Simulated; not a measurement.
Reactions of `[F][Sn]([F])([F])[Cl]`.

Calculated with an electronic-structure code (gas phase, PBE0-D4/def2-TZVP geometries, no zero-point term in ΔE). CBS: MP2 limit from def2 TZ/QZ plus the TZ coupled-cluster correction, frozen cores. This one scheme is used for every species. Double bonds are as drawn, so ΔE can hold a change between cis and trans. Elements past krypton have def2 core potentials. For Br, I, In, Se, Sn outer-core shells are correlated without core-valence functions, which leaves a few kJ/mol of doubt a bond. Scalar relativity is left out up to krypton. One conformer a species, not always the lowest.

(1) Order these by ΔE at CCSD(T)/CBS, lowest first. (Best estimate.)
A. `[F][Sn]([F])([F])[Cl]` + `F/C=C\I` → `[F][Sn]([F])([Cl])[I]` + `F/C=C/F`
B. `[F][Sn]([F])([F])[Cl]` + `NB(F)F` → `[NH2][Sn]([F])([F])[F]` + `FB(F)Cl`
C. `[F][Sn]([F])([F])[Cl]` + `C#CB(F)F` → `C#[C][Sn]([F])([F])[F]` + `FB(F)Cl`
D. `[F][Sn]([F])([F])[Cl]` + `CNC` → `C[N](C)[Sn]([F])([F])[F]` + HCl
E. `[F][Sn]([F])([F])[Cl]` + `CO[SiH](O)Br` → `[F][Sn]([F])([Cl])[Br]` + `CO[SiH](O)F`
F. `[F][Sn]([F])([F])[Cl]` + `[F][In]([Cl])[SeH]` → `[F][Sn]([F])([F])[SeH]` + `[F][In]([Cl])[Cl]`
G. `[F][Sn]([F])([F])[Cl]` + `[Cl][Al]([Cl])[SeH]` → `[F][Sn]([F])([Cl])[Cl]` + `[F][Al]([Cl])[SeH]`

Largest T1 diagnostic: 0.015, for `C#[C][Sn]([F])([F])[F]`.

## Answers

(1) E (-26.6 kcal/mol), G (-14.4 kcal/mol), A (-3.9 kcal/mol), F (-0.1 kcal/mol), C (+5.8 kcal/mol), D (+14.4 kcal/mol), B (+24.4 kcal/mol).

Wall-clock times of runs on species here (2 to 13 atoms): PBE0-D4/def2-TZVP relaxation (21 runs), 0.65 to 47 s each on 2 to 4 threads, plus one NVIDIA H100 GPU for 3 of the runs; PBE0-D4/def2-TZVP vibrational analysis (19 runs), 1.5 s to 2 min each on 2 to 4 threads, plus one NVIDIA H100 GPU for 2 of the runs. They ran on various AMD EPYC, Arm Neoverse and Intel Xeon processors (where recorded). Some hosts and some GPUs were shared with other jobs. The program was a development build.
